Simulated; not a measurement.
Calculated with an electronic-structure code (gas phase, PBE0-D4/def2-TZVP geometries, no zero-point term in ΔE). CCSD(T)/CBS is the MP2 limit (def2-TZVPP, def2-QZVPP) plus CCSD(T) − MP2 in def2-TZVPP, frozen cores. This one scheme is used for every species. DFT in def2-TZVPP. B3LYP here is the variant with VWN-RPA as its local correlation; programs differ in this. Elements past krypton have def2 core potentials. For In outer-core shells are correlated without core-valence functions, which leaves a few kJ/mol of doubt a bond. One conformer a species, not always the lowest.

Consider the ligand exchange at the In–C bond: `C[O][In]([CH3])[F]` + H₂S → `C[O][In]([F])[SH]` + CH₄.

`C[O][In]([CH3])[F]`:

Cartesian coordinates in Å:
```
C 0.481 -2.039 -1.198
O -0.182 -1.351 -0.163
In 0.030 0.581 0.129
C -0.790 1.916 1.552
F 1.272 1.210 -1.258
H 1.117 -1.393 -1.814
H -0.255 -2.516 -1.856
H 1.112 -2.829 -0.773
H -1.877 1.839 1.539
H -0.484 2.929 1.299
H -0.425 1.653 2.544
```

H₂S:

Cartesian coordinates in Å:
```
S -0.144 0.301 0.522
H -0.647 -0.777 -0.098
H 0.791 0.476 -0.424
```

`C[O][In]([F])[SH]`:

```xyz
9

C     1.393   -0.822    0.608
O     0.698   -0.136   -0.412
In   -1.120    0.548   -0.143
F    -1.754    0.221    1.669
S    -2.478    1.659   -1.699
H     0.886   -0.798    1.578
H     1.531   -1.872    0.324
H     2.383   -0.370    0.733
H    -1.539    1.570   -2.658
```

CH₄:

Z-matrix (Å, degrees):
```
C
H 1 1.090
H 1 1.090 2 109.5
H 1 1.090 2 109.5 3 -120.0
H 1 1.090 2 109.5 3 120.0
```

```tsv
level	ΔE (kcal/mol)	difference from CCSD(T)/CBS
LDA (SPW92)	-20.4	1.3
B97M-V	-24.2	-2.5
PBE0-D4	-22.5	-0.8
B3LYP-D4	-22.4	-0.7
BHLYP-D4	-23.4	-1.7
revPBE	-22.2	-0.5
BLYP	-21.9	-0.2
r2SCAN0	-23.1	-1.4
LC-ωPBE	-21.6	0.1
RPA@PBE/def2-TZVPP	-20.3	1.4
HF/def2-SVP	-25.1	-3.4
CCSD/def2-SVP	-23.5	-1.8
SCS-MP2/def2-TZVPP	-21.7	0.0
HF/def2-QZVPP	-24.7	-3.0
MP2/def2-QZVPP	-21.9	-0.2
SCS-MP2/def2-QZVPP	-21.9	-0.2
CCSD(T)/CBS	-21.7	0
```

Largest T1 diagnostic among the species: 0.016.

Leaving LDA and LC-ωPBE aside and taking each functional with its dispersion term where it has one, the values, not all of them listed here, spread over 2.4 kcal/mol, from B97M-V to CAM-B3LYP-D4. LDA lies +1.5 kcal/mol from PBE without D4. From BLYP to BHLYP (50 % exact exchange), in def2-TZVPP and without D4, ΔE moves by −1.1 kcal/mol. In def2-TZVPP, CCSD(T) changes the Hartree–Fock value by +3.5 kcal/mol (the triples alone add −0.1 kcal/mol) and MP2 changes it by +3.2 kcal/mol.

CCSD(T)/CBS has its own doubt, a few kJ/mol and more with outer-core shells, so smaller differences from it don't rank the levels.

Wall-clock times of runs on species here (3 to 11 atoms): PBE0-D4/def2-TZVPP single point (4 runs), 0.25 to 3.1 s each on 2 to 4 threads; B3LYP-D4/def2-TZVPP single point (4 runs), 0.25 to 4.6 s each on 2 to 4 threads; BHLYP-D4/def2-TZVPP single point (4 runs), 0.25 to 75 s each on 2 to 4 threads; CCSD(T)/def2-QZVPP single point (2 runs), 4.8 to 8 s each on 2 threads; PBE0-D4/def2-TZVP relaxation (4 runs), 0.6 s to 1.8 min each on 2 to 4 threads; CCSD(T)/def2-TZVPP single point (4 runs), 0.3 s to 5.6 min each on 2 to 4 threads. They ran on Arm Neoverse V2 or Intel Xeon at 2.8 GHz (where recorded). Some hosts were shared, so the times are rough. The program was a development build.
